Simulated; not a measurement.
Calculated with an electronic-structure code (gas phase, PBE0-D4/def2-TZVP geometries, no zero-point term in ΔE). CCSD(T)/CBS is the MP2 limit (def2-TZVPP, def2-QZVPP) plus CCSD(T) − MP2 in def2-TZVPP, frozen cores. Functionals use def2-TZVPP. For Ga, Li outer-core shells are correlated without core-valence functions, which leaves a few kJ/mol of doubt a bond. Scalar relativity is left out up to krypton. One conformer a species, not always the lowest.

Consider the ligand exchange at the Si–O bond: `C[Si](C)(C)[O][Ga]([Cl])[Cl]` + `[Li][OH]` → `[Li][O][Si](C)(C)C` + `[OH][Ga]([Cl])[Cl]`.

```tsv
species	RPA@PBE/def2-TZVPP energy (Eh)
`C[Si](C)(C)[O][Ga]([Cl])[Cl]`	-3327.55615
`[Li][OH]`	-83.40870
`[Li][O][Si](C)(C)C`	-491.83339
`[OH][Ga]([Cl])[Cl]`	-2919.13916
```

Work out ΔE.

ΔE = (-491.83339) + (-2919.13916) − (-3327.55615) − (-83.40870) = -0.00770 Eh = -4.8 kcal/mol. CCSD(T)/CBS gives -3.8 kcal/mol.

Largest T1 diagnostic among the species: 0.013.

The D4 term adds +2.7 kcal/mol with B3LYP and +1.7 kcal/mol with PBE0; it sums over pairs of atoms, weighted by their polarisabilities, and B3LYP, whose exchange is more repulsive, gets the larger term. In def2-TZVPP, CCSD(T) changes the Hartree–Fock value by +1.3 kcal/mol (the triples alone add +0.1 kcal/mol) and MP2 changes it by +2.0 kcal/mol.

B3LYP here is the variant with VWN-RPA as its local correlation; programs differ in this.

Wall times of runs on species here (3 to 15 atoms): CCSD(T)/def2-QZVPP single point, 3.2 s on 2 threads; PBE0-D4/def2-TZVP vibrational analysis (3 runs), 5.5 s to 3.7 min each on 2 threads, plus one NVIDIA H100 GPU for one of the runs. The processor was AMD EPYC 7R13 (where recorded). Some hosts and some GPUs were shared, so the times are rough. The program was a development build.
